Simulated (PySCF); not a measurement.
Intended: As₄, charge +1, doublet, geometry from GFN2-xTB (a state made from the parent by changing its charge; the spin is typed, not shown lowest), M06L/STO-3G (PySCF).

The PySCF input:
```python
from pyscf import gto, scf, dft

mol = gto.Mole()
mol.atom = '''
    As   -0.914083    0.117576   -1.174412
    As    0.564481    1.369643    0.184531
    As    0.919529   -1.125340   -0.341599
    As   -0.569928   -0.361880    1.331480
'''
mol.basis = 'sto-3g'
mol.charge = 1
mol.spin = 1
mol.verbose = 4
mol.build()

mf = dft.RKS(mol)
mf.xc = 'm06l'
mf.kernel()
```

It wrote (shortened):

```
PySCF version 2.14.0

[INPUT] verbose = 4
[INPUT] num. atoms = 4
[INPUT] num. electrons = 131
[INPUT] charge = 1
[INPUT] spin (= nelec alpha-beta = 2S) = 1
[INPUT] symmetry False subgroup None
[INPUT] Mole.unit = angstrom
[INPUT] Symbol           X                Y                Z      unit          X                Y                Z       unit  Magmom
[INPUT]  1 As    -0.914083000000   0.117576000000  -1.174412000000 AA   -1.727366525121   0.222186438822  -2.219317037403 Bohr   0.0
[INPUT]  2 As     0.564481000000   1.369643000000   0.184531000000 AA    1.066714492521   2.588250158428   0.348713051492 Bohr   0.0
[INPUT]  3 As     0.919529000000  -1.125340000000  -0.341599000000 AA    1.737657973595  -2.126584397018  -0.645528554425 Bohr   0.0
[INPUT]  4 As    -0.569928000000  -0.361880000000   1.331480000000 AA   -1.077007830721  -0.683854089958   2.516132540336 Bohr   0.0

nuclear repulsion = 1421.71946725042
number of shells = 32
number of NR pGTOs = 216
number of NR cGTOs = 72
basis = sto-3g
ecp = {}

******** <class 'pyscf.dft.roks.ROKS'> ********
method = ROKS
initial guess = minao
damping factor = 0
level_shift factor = 0
DIIS = <class 'pyscf.scf.diis.CDIIS'>
diis_start_cycle = 1
diis_space = 8
diis_damp = 0
SCF conv_tol = 1e-09
SCF conv_tol_grad = None
SCF max_cycles = 50
direct_scf = True
direct_scf_tol = 1e-13
num. doubly occ = 65  num. singly occ = 1
XC library pyscf.dft.libxc version 7.1.2
    S. Lehtola, C. Steigemann, M. J. T. Oliveira, and M. A. L. Marques,  SoftwareX 7, 1–5 (2018)
XC functionals = m06l
    Y. Zhao and D. G. Truhlar,  J. Chem. Phys. 125, 194101 (2006)
    Y. Zhao and D. G. Truhlar,  J. Chem. Phys. 125, 194101 (2006)
    Y. Zhao and D. G. Truhlar,  Theor. Chem. Acc. 120, 215 (2008)
radial grids:
    Treutler-Ahlrichs [JCP 102, 346 (1995); DOI:10.1063/1.469408] (M4) radial grids

becke partition: Becke, JCP 88, 2547 (1988); DOI:10.1063/1.454033
pruning grids: <function nwchem_prune>
grids dens level: 3
symmetrized grids: False
atomic radii adjust function: <function treutler_atomic_radii_adjust>
small_rho_cutoff = 0
Set gradient conv threshold to 3.16228e-05
tot grids = 81696
init E= -8832.31132152309
  HOMO = -0.838767127209121  LUMO = -0.693582034402242  gap/eV = 3.95069
cycle= 1 E= -8842.49490745388  delta_E= -10.2  |g|= 0.363  |ddm|= 2.47
  HOMO = -0.352392107767003  LUMO = -0.200232658483526  gap/eV = 4.14047
cycle= 2 E= -8842.52013241862  delta_E= -0.0252  |g|= 0.0491  |ddm|= 0.429
  HOMO = -0.368598192875018  LUMO = -0.215032369952935  gap/eV = 4.17874
cycle= 3 E= -8842.52141018627  delta_E= -0.00128  |g|= 0.0134  |ddm|= 0.141
  HOMO = -0.365133872070168  LUMO = -0.212267081549438  gap/eV = 4.15972
cycle= 4 E= -8842.52153770989  delta_E= -0.000128  |g|= 0.00155  |ddm|= 0.0362
  HOMO = -0.365173247343035  LUMO = -0.212257726516604  gap/eV = 4.16104
cycle= 5 E= -8842.52153630405  delta_E= 1.41e-06  |g|= 0.00225  |ddm|= 0.00644
  HOMO = -0.365186840267453  LUMO = -0.212188971816455  gap/eV = 4.16328
cycle= 6 E= -8842.52153918934  delta_E= -2.89e-06  |g|= 0.00025  |ddm|= 0.00401
  HOMO = -0.365183005327817  LUMO = -0.212194304232333  gap/eV = 4.16303
cycle= 7 E= -8842.52153921306  delta_E= -2.37e-08  |g|= 0.000173  |ddm|= 0.0007
  HOMO = -0.365180751051758  LUMO = -0.212187401482755  gap/eV = 4.16316
cycle= 8 E= -8842.52153923068  delta_E= -1.76e-08  |g|= 1.43e-06  |ddm|= 0.000305
  HOMO = -0.365180600355474  LUMO = -0.212187238885213  gap/eV = 4.16316
cycle= 9 E= -8842.52153923071  delta_E= -2.18e-11  |g|= 3.46e-07  |ddm|= 6.13e-06
  HOMO = -0.365180614676703  LUMO = -0.212187258973955  gap/eV = 4.16316
Extra cycle  E= -8842.52153923072  delta_E= -1.82e-11  |g|= 1.1e-06  |ddm|= 2.57e-06
converged SCF energy = -8842.52153923072
```

Q: Find the mistake and give the fix.

A: A restricted method was typed for an open shell. The run ends without an error, but with the result of another method (restricted open-shell): -8842.52154 Eh against -8842.52166 Eh for the correct input (0.078 kcal/mol). Mend: use the unrestricted one.
```diff
-mf = dft.RKS(mol)
+mf = dft.UKS(mol)
 mf.xc = 'm06l'
```
